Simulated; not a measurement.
Zn III, 28 electrons, occupied as [Ar] 3d10 (the NIST ground configuration).

All-electron calculation, scalar-relativistic Kohn-Sham, LDA (Slater exchange, Perdew-Zunger correlation), spin-polarised, spherical densities, finite nucleus; Fermi nuclear charge, rms radius 3.9283 fm. Program: a radial shooting solver on a logarithmic mesh with Libxc functionals.

Energy parts (eV):
total: -48769.424
kinetic: 49526.653
electron-nucleus: -117018.305
Hartree: 20580.805
exchange-correlation: -1858.577

Orbitals (lengths in bohr, moments of r in powers of bohr):
orbital,occ.,eigenvalue (eV),<r^2>,<r^4>
1s,2,-9528.247,0.003415,0.00002998
2s,2,-1176.773,0.06059,0.006372
2p,6,-1024.109,0.04830,0.004708
3s,2,-149.5984,0.5395,0.4757
3p,6,-104.2571,0.6040,0.6476
3d,10,-31.2222,1.019,2.739

The highest occupied level is 3d at -31.222 eV. The electron density at the nucleus is 2.519e+04 e/bohr^3 (large components only). Summed over all electrons, <r^2> = 15.31 bohr^2, which gives a Langevin (diamagnetic) susceptibility term of -12.1 x 10^-6 cm^3/mol. For comparison, the ionisation energy in NIST's Atomic Spectra Database is 39.723 eV (measured). In exact Kohn-Sham theory the highest level is minus the ionisation energy, but local and semilocal functionals leave it too shallow, through self-interaction and a potential that decays too fast; potentials with the right tail come closer. The density falls to 0.001 e/bohr^3 at r = 2.88 bohr.

Run on one thread of a shared host, so times are rough (Arm Neoverse V2): 0.12 s of CPU time, 0.12 s wall, 16 iterations on 2189 mesh points.
